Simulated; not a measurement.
Consider the redistribution: `C[O][Al]([SH])[SH]` + `[OH][Cd][O][SiH3]` → `[SiH3][O][Al]([SH])[SH]` + `C[O][Cd][OH]`.

Gas-phase electronic energies from the program, PBE0-D4/def2-TZVP geometries. CCSD(T)/CBS adds triple-zeta CCSD(T) − MP2 to the extrapolated MP2 energy (def2 sets, frozen cores). def2 core potentials past Kr. For Cd outer-core shells are correlated without core-valence functions, which leaves a few kJ/mol of doubt a bond. Each species was taken in one conformer, which may not be the lowest.

```tsv
species	CCSD(T)/CBS(def2) energy (Eh)
`C[O][Al]([SH])[SH]`	-1153.93753
`[OH][Cd][O][SiH3]`	-609.59049
`[SiH3][O][Al]([SH])[SH]`	-1405.02110
`C[O][Cd][OH]`	-358.50510
```

Work out ΔE.

ΔE = (-1405.02110) + (-358.50510) − (-1153.93753) − (-609.59049) = 0.00182 Eh = +4.8 kJ/mol.

Largest T1 diagnostic among the species: 0.017.

From PBE to PBE0 (25 % exact exchange), in def2-TZVPP and without D4, ΔE moves by +3.4 kJ/mol.

Wall-clock times of runs on species here: CCSD(T)/def2-TZVPP single point (4 runs), 7.5 s to 3.5 min each. They ran on 2 to 4 threads of various AMD EPYC and Arm Neoverse processors (where recorded), plus one NVIDIA H100 GPU for one of the runs. Some shared hosts and GPUs; development build.
